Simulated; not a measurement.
The numbers below are computed, except where a source is named.
Q: The mean radii <r> (bohr) of the occupied orbitals of an atom or ion are listed with their occupations. Code: a radial shooting solver on a logarithmic mesh with Libxc functionals. Model: scalar-relativistic Kohn-Sham, BLYP, spin-polarised, spherical densities, point nucleus.

| orbital | occ. | <r> |
|---|---|---|
| 1s up | 1 | 0.008819 |
| 1s down | 1 | 0.008819 |
| 2s up | 1 | 0.03726 |
| 2s down | 1 | 0.03726 |
| 2p up | 3 | 0.03921 |
| 2p down | 3 | 0.03921 |
| 3s up | 1 | 0.09828 |
| 3s down | 1 | 0.09828 |
| 3p up | 3 | 0.1105 |
| 3p down | 3 | 0.1105 |
| 3d up | 5 | 0.1026 |
| 3d down | 5 | 0.1026 |
| 4s up | 1 | 0.2099 |
| 4s down | 1 | 0.2099 |
| 4p up | 3 | 0.2416 |
| 4p down | 3 | 0.2416 |
| 4d up | 5 | 0.2500 |
| 4d down | 5 | 0.2500 |
| 4f up | 7 | 0.2362 |
| 4f down | 7 | 0.2361 |
| 5s up | 1 | 0.4110 |
| 5s down | 1 | 0.4110 |
| 5p up | 3 | 0.4854 |
| 5p down | 3 | 0.4854 |
| 5d up | 5 | 0.5440 |
| 5d down | 5 | 0.5439 |
| 6s up | 1 | 0.8135 |
| 6s down | 1 | 0.8121 |
| 5f up | 7 | 0.6248 |
| 5f down | 7 | 0.6240 |
| 6p up | 3 | 1.017 |
| 6p down | 3 | 1.016 |
| 6d up | 5 | 1.308 |
| 6d down | 3 | 1.308 |
| 7s up | 1 | 1.760 |
| 7s down | 1 | 1.767 |
| 7p up | 3 | 2.468 |
| 7p down | 2 | 2.499 |
| 6f up | 2 | 8.371 |

Name the element and its charge. Open shells, if any, are filled with parallel spins first.

A: Z = 117, tennessine, charge 0: Ts in [Rn] 5f14 6d8 7s2 7p5 6f2. The 1s radius gives Z: for a bare nucleus <r> = (2 gamma + 1)/(2Z) with gamma = sqrt(1 - (Z/c)^2), 0.008723 bohr for Z = 117, and screening makes it slightly larger (0.008819 here). The occupations add up to 117, and the charge is Z minus that.

The calculation behind this took 1.1 s on one thread (processor not recorded).
